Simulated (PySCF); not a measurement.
Al(Cl)(OH)2(OH2) (AlClH₄O₃), SMILES O.[OH][Al]([OH])[Cl] (of its parts, which are bonded in the computed structure), neutral, multiplicity 1. Atoms are numbered in the order given.

```xyz
9

Al    -0.1921    -0.2306     0.0000
Cl     1.8872     0.2123     0.0000
O     -0.9046    -0.7306     1.4885
H     -0.4693    -1.2547     2.1644
O     -0.9046    -0.7306    -1.4885
H     -0.4693    -1.2547    -2.1644
O     -1.3054     1.3852     0.0000
H     -1.8651     1.2526     0.7871
H     -1.8651     1.2526    -0.7871
```
Charge 0, spin multiplicity 1.

Geometry: B3LYP-D3(BJ)/def2-SVP. The structure was generated by enumeration; whether it is a known compound was not checked. Other conformers were not sampled.

Two levels are set side by side: PBE/pcSseg-1 (PySCF) and HF/pcSseg-1 (PySCF). GIAO shifts against H2O (¹⁷O), HCl (³⁵Cl), TMS (¹H) at the same level; non-relativistic, no solvent, atoms listed together averaged. Without spin–orbit terms, shifts of atoms bonded to Cl or Br come out too high at both levels. Differences are taken from unrounded values.

```
quantity                  PBE
----------------------  -----
δ(³⁵Cl) of Cl2 (ppm)    -52.4
δ(¹⁷O) of O3, O5 (ppm)   31.9
δ(¹H) of H4, H6 (ppm)    1.26
δ(¹⁷O) of O7 (ppm)       53.1
δ(¹H) of H8, H9 (ppm)    3.85
```

**Question.** These are the PBE values. What does HF give? (The exact figures need the calculation; the answer reports its results.)

**Answer.** 
| quantity | HF | PBE minus HF |
|---|---|---|
| δ(³⁵Cl) of Cl2 (ppm) | -92.0 | 39.6 |
| δ(¹⁷O) of O3, O5 (ppm) | 10.0 | 21.9 |
| δ(¹H) of H4, H6 (ppm) | 1.65 | -0.39 |
| δ(¹⁷O) of O7 (ppm) | 37.9 | 15.2 |
| δ(¹H) of H8, H9 (ppm) | 5.04 | -1.18 |

Rough cost on one machine, each run with all the roots and properties that it gave: HF against PBE within a factor of 2.
